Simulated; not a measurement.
A search over several starts for the lowest SCF solution of InH2(OEt) (C₂H₇InO) at the given spin, in a small basis.

```yaml
crystal:
  periodic: [false, false, false]
  atoms:
    - {symbol: In, position_ang: [1.084890, 1.631350, -0.976343]}
    - {symbol: H, position_ang: [2.677565, 2.209953, -1.218008]}
    - {symbol: H, position_ang: [-0.471287, 2.159816, -1.472797]}
    - {symbol: O, position_ang: [1.244977, -0.024983, 0.148531]}
    - {symbol: C, position_ang: [0.288857, -0.914131, 0.650367]}
    - {symbol: C, position_ang: [-1.151412, -0.605009, 0.275448]}
    - {symbol: H, position_ang: [0.537749, -1.939291, 0.303033]}
    - {symbol: H, position_ang: [0.372805, -0.943784, 1.757520]}
    - {symbol: H, position_ang: [-1.840872, -1.350844, 0.704078]}
    - {symbol: H, position_ang: [-1.455981, 0.388257, 0.648150]}
    - {symbol: H, position_ang: [-1.287279, -0.611333, -0.819990]}
basis:
  gaussian: {orbitals: def2-SVP, initial_orbitals: start.molden}
hamiltonian: {xc: pbe0, dispersion: d4}
output: {orbitals: {seedname: orbitals}}
```

The file start.molden holds the orbitals of an earlier run on this structure, at another level or in another basis.

```sh
$ dft run in.yaml --threads 4 --pin off --events-out ev --progress --plain --max-ram 3916MiB
```

Output, abridged:

```
Functional definition: PBE0
1232 factors; their error is unknown
mean field evaluation 1: about -9400.1237 eV, gradient 3.6e0 eV
mean field evaluation 2: about -9400.1595 eV, gradient 5.2e-2 eV
mean field evaluation 4: about -9400.2695 eV, gradient 2.6e-4 eV
mean field evaluation 8: about -9392.9781 eV, gradient 5.6e1 eV
mean field evaluation 16: about -9400.1601 eV, gradient 1.9e-2 eV
mean field -9400.26948594 eV, -345.4535318768 hartree, gradient 1.6e-5 eV, S^2 0.000000; 1 other end points of the search recorded, 0 dependent functions left out
reference -9400.26952124 eV, -345.4535331740 hartree; 24, 24 occupied and 79, 79 virtual orbitals, 1232 factors
Total energy: -9400.43795758 eV, -345.4597230954 hartree
```

Run time 1.6 s (4 threads of Arm Neoverse V2 on a shared host).

In the def2 sets In takes a core potential; there is no spin–orbit coupling.
